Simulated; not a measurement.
The gradient vanishes at this geometry of FH5O2Si2 (drawn as O[Si](O)(F)[SiH3]) (point group Cs).

```xyz
10

O     -1.3454    -1.0530     1.1012
Si    -0.8121    -0.3020    -0.2476
O     -1.6195     1.0749    -0.5944
F     -1.2031    -1.2896    -1.4238
Si     1.5056     0.0342    -0.2005
H     -1.1157    -0.7033     1.9620
H     -1.4471     1.8675    -0.0866
H      1.9836     0.6469    -1.4673
H      2.2270    -1.2430     0.0385
H      1.8266     0.9672     0.9185
```
Charge 0, spin multiplicity 1.

Task: Minimum or saddle, according to PBE0/def2-TZVP, restricted?

Result: First-order saddle, 185i cm⁻¹. Harmonic wavenumbers (cm⁻¹): 185i, 80, 137, 149, 191, 296 (the lowest ones). The lowest imaginary mode moves mainly H7, H6. Stepping along it and relaxing lowers the energy by 3.10 kcal/mol: the bonds are kept (that point against this one: another conformation, F–Si–O–H torsions 38/79° against 172°), and the point group is then C1 (minimum).
